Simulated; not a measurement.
The gradient vanishes at this geometry of [Mo(O)2Cl]+.

```xyz
4

Mo     0.2018     0.2784     0.2416
O      1.5191    -0.4551    -0.3803
O     -0.5851    -0.8719     1.4253
Cl    -1.1357     1.0486    -1.2864
```
Charge +1, spin multiplicity 3.

A frequency calculation with PBE0/def2-TZVP with def2 ECPs, unrestricted follows. What does it show?

Minimum. Modes (cm⁻¹): 126, 174, 235, 490, 677, 1094. At this level the state lies 195.9 kJ/mol above the end found at multiplicity 1. At this point <S²> = 2.01. Spin–orbit coupling is left out, which matters for heavy atoms.
